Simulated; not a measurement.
Program: an electronic-structure code.

Basis-set series for CH4AlBrOS, SMILES `C[O][Al]([SH])[Br]`. Charge 0, multiplicity 1. The geometry is a stationary point of PBE0-D4/def2-TZVP. It is one conformer, not always the lowest.

| functional | basis | functions | energy (Eh) | HOMO (eV) | LUMO (eV) |
| --- | --- | --- | --- | --- | --- |
| PBE0-D4 | def2-SVP | 116 | -3329.39971 | -7.75 | -0.51 |
| PBE0-D4 | def2-TZVPP | 250 | -3330.07358 | -7.89 | -0.72 |
| ωB97M-V | def2-SVP | 116 | -3329.84896 | -9.90 | 1.19 |
| ωB97M-V | def2-TZVPP | 250 | -3330.52393 | -10.08 | 0.94 |

**Question.** Give the rows for def2-QZVPP. (Estimate.)

**Answer.** The calculation gave: 
```
functional       basis  functions  energy (Eh)  HOMO (eV)  LUMO (eV)
   PBE0-D4  def2-QZVPP        463  -3330.15248      -7.91      -0.88
   ωB97M-V  def2-QZVPP        463  -3330.59977     -10.11       0.59
```

Positive LUMOs are unbound and depend on the basis. Scalar relativity is left out up to krypton.

Wall times of runs on this molecule (9 atoms): PBE0-D4/def2-SVP single point, 1.2 s; PBE0-D4/def2-QZVPP single point, 9 s; wB97M-V/def2-TZVPP single point, 12 s; PBE0-D4/def2-TZVP vibrational analysis, 2.3 min. They ran on 4 threads (processor not recorded). The program was a development build.
